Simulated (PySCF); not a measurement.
Ranking problems on computed properties.

Species are written as SMILES; each is one conformer at its optimised geometry, gas phase, non-relativistic unless stated; the electronic structure was computed with PySCF and density fitting.

Dipoles, sizes and rotational constants follow the conformer. The torsions of the flexible species, by atom-mapped SMILES:
- `[CH2:1]=[CH:2][N:3]1[CH:4][NH:5][CH:6]=[CH:7]1`: C1–C2–N3–C4 176°
- `[CH:1]#[C:2][C:3](=[CH2:4])[CH:5][C@H:6]([F:7])[CH:8]=[CH2:9]`: C2–C3–C5–C6 3°, C3–C5–C6–F7 -158°, C5–C6–C8–C9 108°
- `[CH:1]#[C:2][C@H:3]([CH:4][CH3:5])[CH2:6][SH:7]`: C2–C3–C4–C5 142°, C2–C3–C6–S7 -173°, H–S7–C6–C3 63°
- `[O:1]=[C:2]=[C:3]([CH:4][F:5])[C:6]([Cl:7])([Cl:8])[Cl:9]`: C2–C3–C4–F5 0°, C2–C3–C6–Cl7 6°
- `[CH3:1][CH:2][S@@:3](=[O:4])[C@H:5]([CH3:6])[F:7]`: C1–C2–S3–O4 10°, C2–S3–C5–C6 -173°
- `[CH:1]#[C:2][CH2:3][c:4]1[cH:5][cH:6][cH:7][cH:8][c:9]1[O-:10]`: C2–C3–C4–C5 -52°

**Question.** Rank by smallest rotational constant, lowest first (GFN2-xTB).
A. `N1([CH]NC=C1)C=C` [radical]
B. `C#CCc1ccccc1[O-]`
C. `[CH]([S@@](=O)[C@@H](F)C)C` [radical]
D. `C#CC(=C)[CH][C@H](F)C=C` [radical]
E. `C#C[C@H]([CH]C)CS` [radical]
F. `O=C=C([CH]F)C(Cl)(Cl)Cl` [radical]

**Answer.** F (0.672 GHz), B (0.776 GHz), D (0.902 GHz), E (1.011 GHz), C (1.222 GHz), A (1.639 GHz).

**Question.** Rank by isotropic g value, lowest first (unrestricted B3LYP/pcH-1, mean-field spin–orbit at GFN2-xTB geometries).
A. `O=C=C([CH]F)C(Cl)(Cl)Cl` [radical]
B. `C=CN1[CH]NC=C1` [radical]
C. `C[CH][S@@](=O)[C@H](C)F` [radical]
D. `C[CH][C@H](CS)C#C` [radical]

**Answer.** C (2.00245), D (2.00259), B (2.00280), A (2.00306).

**Question.** By how much do the two ends of that ranking differ?

**Answer.** By 0.00061, between `O=C=C([CH]F)C(Cl)(Cl)Cl` [doublet state] and `C[CH][S@@](=O)[C@H](C)F` [doublet state].

Timing: 6 timed runs behind this (inputs of 10 to 17 atoms) needed 39 s to 2 min of wall time each (median 81 s), on one thread of various Arm Neoverse processors. The hosts were shared with other jobs, which can slow a run.
